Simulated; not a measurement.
Results of a calculation; reference values are marked as such.
Species: Mt I. Configuration: [Rn] 5f14 6d7 7s2 (a chosen configuration; the ground configuration is not known). Code: a radial shooting solver on a logarithmic mesh with Libxc functionals. Model: scalar-relativistic Kohn-Sham, PBE, spin-polarised, spherical densities, point nucleus; open shells are filled with parallel spins first (spin-orbit coupling, left out, can overturn this in heavy ions).

Radial electron density D(r) = 4 pi r^2 rho(r):

| r (bohr) | D(r) (e/bohr) | spin D(r) |
|---|---|---|
| 0.001888 | 105.3 | 0.0000116 |
| 0.002579 | 131.0 | 4.58e-07 |
| 0.003552 | 154.5 | -0.0000345 |
| 0.004853 | 168.4 | -0.000118 |
| 0.00663 | 167.8 | -0.000291 |
| 0.009057 | 154.4 | -0.000579 |
| 0.01237 | 142.6 | -0.000824 |
| 0.01704 | 156.0 | -0.0000284 |
| 0.02328 | 197.5 | 0.00511 |
| 0.0318 | 226.5 | 0.0220 |
| 0.04345 | 203.3 | 0.0582 |
| 0.05936 | 179.1 | 0.0986 |
| 0.08109 | 214.1 | 0.0828 |
| 0.1117 | 208.4 | -0.00204 |
| 0.1526 | 152.5 | 0.0389 |
| 0.2084 | 171.2 | 0.172 |
| 0.2847 | 135.3 | 0.0292 |
| 0.389 | 70.84 | 0.144 |
| 0.5314 | 69.75 | 0.362 |
| 0.7318 | 48.13 | -0.0556 |
| 0.9998 | 25.86 | 0.636 |
| 1.366 | 13.83 | 1.88 |
| 1.866 | 6.695 | 1.76 |
| 2.549 | 3.014 | 0.821 |
| 3.483 | 0.9990 | 0.194 |
| 4.796 | 0.1812 | 0.0162 |
| 6.552 | 0.01633 | -0.000563 |
| 8.951 | 0.0005498 | -0.000105 |

D(r) has 5 maxima, at r = 0.00560, 0.0323, 0.0944, 0.222, 0.515 bohr, and minima at 0.0128, 0.0575, 0.161, 0.428 bohr, inside which lie 1.78, 10.52, 30.32, 62.85 electrons.

Cost: the run behind this took 0.55 s on one thread (processor not recorded).
